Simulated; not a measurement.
Species: Cf+. Configuration: [Rn] 5f10 7s1 (the NIST ground configuration). Method: Dirac Kohn-Sham, PBEsol, spin-unpolarised, spherical densities, point nucleus; open shells fill j = l - 1/2 first; computed with a radial shooting solver on a logarithmic mesh with Libxc functionals.

Normalised radial functions P(r) = r R(r) (large component), r in bohr:

```
   r/bohr * 6s1/2 (the largest magnitude, 1.01, reaches the edge; | marks zero)
 0.001828                             |  *
 0.002518                             |  *
  0.00344                             |   *
 0.004737                             |   *
 0.006524                             |  *
 0.008984                             | *
  0.01227                             |*
   0.0169                           * |
  0.02328                         *   |
  0.03206                       *     |
  0.04379                         *   |
  0.06031                             |*
  0.08305                             |      *
   0.1144                             |      *
   0.1563                           * |
   0.2152                  *          |
   0.2963                         *   |
   0.4081                             |           *
   0.5575                             |            *
   0.7678                    *        |
    1.057  *                          |
    1.456    *                        |
    1.989                *            |
    2.739                          *  |
    3.772                             *
    5.195                             *
    7.097                             *
    9.774                             *
```

6s1/2: eigenvalue -62.576 eV, 5 radial nodes at r = 0.0136, 0.0571, 0.147, 0.322, 0.689 bohr, <r> = 1.31 bohr, 90 % of the charge inside 1.86 bohr.

The calculation behind this took 0.27 s of wall time on one thread (processor not recorded).
